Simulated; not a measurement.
**Molecular dynamics of Cl$_{4}$GeH**

Input:

```yaml
crystal:
  periodic: [false, false, false]
  atoms:
    - { symbol: Ge, position_ang: [-0.004914, 1.0e-06, 0.05366] }
    - { symbol: Cl, position_ang: [-0.0145, 2.0e-06, 2.313904] }
    - { symbol: Cl, position_ang: [2.013791, 0.0, -0.6475] }
    - { symbol: Cl, position_ang: [-1.005173, 1.743439, -0.673038] }
    - { symbol: Cl, position_ang: [-1.005173, -1.743439, -0.673035] }
    - { symbol: H, position_ang: [0.018269, -2.0e-06, 4.01811] }
magnetization:
  spin_polarized: true
  initial_magnetization: 1
basis:
  gaussian: { orbitals: def2-SVP }
hamiltonian:
  xc: pbe0
  dispersion: d4
md:
  timestep: 0.5
  n_steps: 200
  ensemble: nve
  temperature: 100.0
  initial_velocities: maxwell_boltzmann
  seed: 9624
```

Launched with:

```bash
$ dft run input.yaml --threads 4 --pin off --max-ram 5120MiB --backend cpu --events-out ev --progress --plain --runs-dir out
```

It starts at the highest image of a converged band, a first-order saddle point between two minima.

Output, in part (step lines, the closing report, with atoms numbered from 0):

```
md step     0: t =     0.00 fs  T =   100.0 K  F+E_penalty+E_count = -106580.78082259 eV  E_kin = 0.051704 eV  conserved = -106580.72911859 eV  (31 SCF iters)
md step     1: t =     0.50 fs  T =   100.0 K  F+E_penalty+E_count = -106580.78080538 eV  E_kin = 0.051687 eV  conserved = -106580.72911861 eV  (27 SCF iters)
md step     2: t =     1.00 fs  T =    99.9 K  F+E_penalty+E_count = -106580.78075584 eV  E_kin = 0.051637 eV  conserved = -106580.72911861 eV  (27 SCF iters)
md step     3: t =     1.50 fs  T =    99.7 K  F+E_penalty+E_count = -106580.78067406 eV  E_kin = 0.051555 eV  conserved = -106580.72911859 eV  (27 SCF iters)
md step     4: t =     2.00 fs  T =    99.5 K  F+E_penalty+E_count = -106580.78056050 eV  E_kin = 0.051442 eV  conserved = -106580.72911855 eV  (27 SCF iters)
md step     5: t =     2.50 fs  T =    99.2 K  F+E_penalty+E_count = -106580.78041595 eV  E_kin = 0.051297 eV  conserved = -106580.72911849 eV  (26 SCF iters)
md step     6: t =     3.00 fs  T =    98.9 K  F+E_penalty+E_count = -106580.78024157 eV  E_kin = 0.051123 eV  conserved = -106580.72911840 eV  (27 SCF iters)
md step     7: t =     3.50 fs  T =    98.5 K  F+E_penalty+E_count = -106580.78003876 eV  E_kin = 0.050921 eV  conserved = -106580.72911818 eV  (27 SCF iters)
[... lines left out ...]
Total energy: -106581.59146114 eV, -3916.8012425995 hartree
Atom 0 at    -0.024966    -0.107577    -0.236266 Å, force    -0.482430    -0.262840     0.640107 eV/Å
Atom 1 at     0.061460     0.230633     3.436033 Å, force    -0.327280    -1.229704    -1.024767 eV/Å
Atom 2 at     2.055844     0.043449    -0.760595 Å, force     0.156705    -0.080080    -0.305016 eV/Å
Atom 3 at    -0.997892     1.770399    -0.714870 Å, force    -0.002972    -0.109912    -0.201984 eV/Å
Atom 4 at    -1.097633    -1.856883    -1.052298 Å, force     0.332497     0.470180    -0.085863 eV/Å
Atom 5 at     0.308372     1.153855     4.231265 Å, force     0.323480     1.212356     0.977523 eV/Å
Dipole moment:     0.090068     0.206785     0.463994 e Å
```

The steps, from the saved trajectory:

```tsv
time (fs)	T (K)	potential energy less start (eV)	conserved less start (meV/atom)
0	100	0.000	0.00
3	99	0.001	0.00
6	96	0.002	0.00
9	92	0.004	0.00
12	91	0.005	0.00
15	98	0.001	0.00
18	128	-0.014	0.01
21	204	-0.054	0.00
24	284	-0.095	-0.05
27	230	-0.067	0.04
30	422	-0.167	-0.06
33	507	-0.211	-0.02
36	525	-0.219	0.03
39	764	-0.344	-0.04
42	827	-0.376	-0.05
45	990	-0.461	-0.12
48	1058	-0.495	-0.02
51	1111	-0.523	0.03
54	1312	-0.628	-0.20
57	1286	-0.614	-0.03
60	1384	-0.664	-0.05
63	1362	-0.652	0.03
66	1502	-0.726	-0.19
69	1492	-0.721	-0.12
72	1470	-0.709	0.00
75	1514	-0.731	-0.03
78	1508	-0.728	-0.05
81	1629	-0.792	-0.25
84	1463	-0.704	0.07
87	1634	-0.794	-0.15
90	1476	-0.711	0.15
93	1696	-0.827	-0.25
96	1481	-0.713	0.09
99	1724	-0.841	-0.26
```

All steps were run. The conserved energy stayed within 0.27 meV per atom of its start (net change -0.19 meV per atom), so the integration is sound. The kinetic energy rose, since the run started high on the potential surface and went downhill. It ends in pieces (Cl3Ge + ClH), so much of that is their flight and rotation, not heat. A run of 0.1 ps of so small a system gives no equilibrium averages.

Between its relaxed ends the band would form Cl2–H6 and break Ge1–Cl2. These pairs go: Cl2–H6 1.70 → 1.24 Å, Ge1–Cl2 2.26 → 3.69 Å. In the last frame they stand as after the step (other bonds may differ from the relaxed reactants and products). It ends as Cl3Ge + ClH. Pairs count as bonded within 1.25 times the sum of covalent radii (0.12 Å more for H–H).

Last frame:

```xyz
6
Properties=species:S:1:pos:R:3
Ge -0.025 -0.108 -0.236
Cl 0.061 0.231 3.436
Cl 2.056 0.043 -0.761
Cl -0.998 1.770 -0.715
Cl -1.098 -1.857 -1.052
H 0.308 1.154 4.231
```

Time of the run: 7.6 min on 4 threads of Intel(R) Xeon(R) Platinum 8223CL CPU @ 3.00GHz (Skylake/Cascade Lake), on a shared host, peak memory 0.46 GiB.
